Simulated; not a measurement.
Geometry (Å), basis 6-31G*:
```xyz
6

C     -0.57154     0.14376     0.12078
N      0.73490    -0.28739    -0.23341
H     -0.87699     0.12027     1.22000
H     -1.32438    -0.51033    -0.36254
H     -0.90475     1.19114    -0.18596
H      1.39105     0.34810     0.23767
```

Output of a run of the program:

```
WARN dft: RAYON_NUM_THREADS=1 ignored (pool sized by the plan → 1); use --threads N
Functional definition: PBE0
integrals: 0.01 GiB planned
410 factors; integrals over basis functions are off by at most 6.2e-4 eV
mean field: 0.08 GiB planned
mean field evaluation 1: about -2585.2617 eV, gradient 2.2e1 eV
mean field evaluation 2: about -2583.9290 eV, gradient 3.3e1 eV
mean field evaluation 4: about -2586.3500 eV, gradient 6.5e-1 eV
mean field evaluation 8: about -2586.3460 eV, gradient 3.1e-3 eV
mean field -2586.34602728 eV, -95.0464634143 hartree, gradient 2.5e-5 eV, S^2 0.000000; 0 other end points of the search recorded, 0 dependent functions left out
reference -2586.34604370 eV, -95.0464640177 hartree; 9, 9 occupied and 29, 29 virtual orbitals, 410 factors
Total energy: -2586.34604370 eV, -95.0464640177 hartree
```

Q: Write an input that produces this run.

A: This is not unique; one that fits is 
Input:
```yaml
crystal:
  periodic: [false, false, false]
  atoms:
    - {symbol: C, position_ang: [-0.57153523, 0.14375636, 0.12078110]}
    - {symbol: N, position_ang: [0.73489764, -0.28738991, -0.23340796]}
    - {symbol: H, position_ang: [-0.87698954, 0.12027364, 1.22000294]}
    - {symbol: H, position_ang: [-1.32437512, -0.51032725, -0.36254457]}
    - {symbol: H, position_ang: [-0.90475479, 1.19114357, -0.18595523]}
    - {symbol: H, position_ang: [1.39104735, 0.34810127, 0.23766597]}
basis:
  gaussian:
    orbitals: 6-31G*
hamiltonian:
  xc: {name: PBE0}
total_charge: -1
```
